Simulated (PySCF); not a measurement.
Isomers of C5HF3O3, one GFN2-xTB conformer each. Single-point energies are computed at PBE0/pcSseg-1 (PySCF, gas phase, no added dispersion term), electronic only.

Problem. Rank them by PBE0/pcSseg-1 energy, lowest first (kcal/mol).
A. `[O:1]=[c:2]1[c:3]([F:4])[c:5]([O:6][CH:7]([F:8])[F:9])[c:10]1=[O:11]` with C3–C5–O6–C7 173°, C5–O6–C7–F8 159°
B. `C(C1C(OC(=O)C=1)=O)(F)(F)F`
C. `[O:1]=[c:2]1[o:3][cH:4][c:5]([C:6]([F:7])=[C:8]([F:9])[F:10])[o:11]1` with C4–C5–C6–F7 0°

Solution. B (0.0), C (41.0), A (51.1).

As drawn, the highest has a four-membered ring, which the lowest lacks. GFN2-xTB itself gives, in the same order: 0.0, 0.5, 43.9. Both levels put the same isomer lowest; measured from each level's own lowest isomer, the values differ by up to 40.5 kcal/mol (O=c1occ(C(F)=C(F)F)o1: 0.5 against 41.0).

Problem. Which frontier levels, dipoles and rotational constants go with these structures?

Solution. 
```tsv
SMILES	HOMO (eV, PBE0/pcSseg-1)	LUMO (eV)	dipole (D)	A, B, C (MHz)
O=C1C=C(C(F)(F)F)C(=O)O1	-9.30	-3.86	2.71	2083, 814.5, 652.1
O=c1occ(C(F)=C(F)F)o1	-7.15	-1.59	3.29	2376, 700.0, 540.7
O=c1c(F)c(OC(F)F)c1=O	-7.90	-2.50	2.14	1997, 689.1, 551.6
```

Timing: 3 timed runs behind this (PBE0/pcSseg-1 NMR shielding; inputs of 12 atoms) took 28 to 50 s of wall time each, on one thread of Arm Neoverse N1 or Arm Neoverse V1. The hosts were shared with other jobs, which can slow a run.
